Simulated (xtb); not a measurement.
xtb was given this input:
```
$ xtb mol.xyz --gfn 2 --chrg -2 --uhf 0 --json

# file mol.xyz
8

O      1.24100000    -0.78730000     0.34200000
C      0.60540000     0.29700000    -0.04900000
O      1.08720000     1.34450000    -0.34540000
C     -0.93040000     0.01890000    -0.07510000
F     -1.37440000    -0.33420000     1.13520000
F     -1.61140000     1.09280000    -0.46180000
F     -1.22270000    -0.97700000    -0.91730000
H      2.20530000    -0.65460000     0.37150000
```

Task: Estimate the total energy that GFN2-xTB run with xtb returns for this input.

Result: -27.0765 Eh

Task: What is the computed partial charges in atom order (GFN2-xTB)?

Result: O1 -0.58, C2 -0.05, O3 -0.92, C4 0.40, F5 -0.36, F6 -0.32, F7 -0.36, H8 0.18

Task: What HOMO-LUMO gap does GFN2-xTB give?

Result: 3.62 eV. The HOMO lies at +9.36 eV, so this gas-phase dianion of trifluoroacetic acid isn't bound: only the small basis holds the extra electrons. The geometry isn't relaxed for this charge either. The energy, charges and gap are the model's output for this input, not properties of a stable ion.
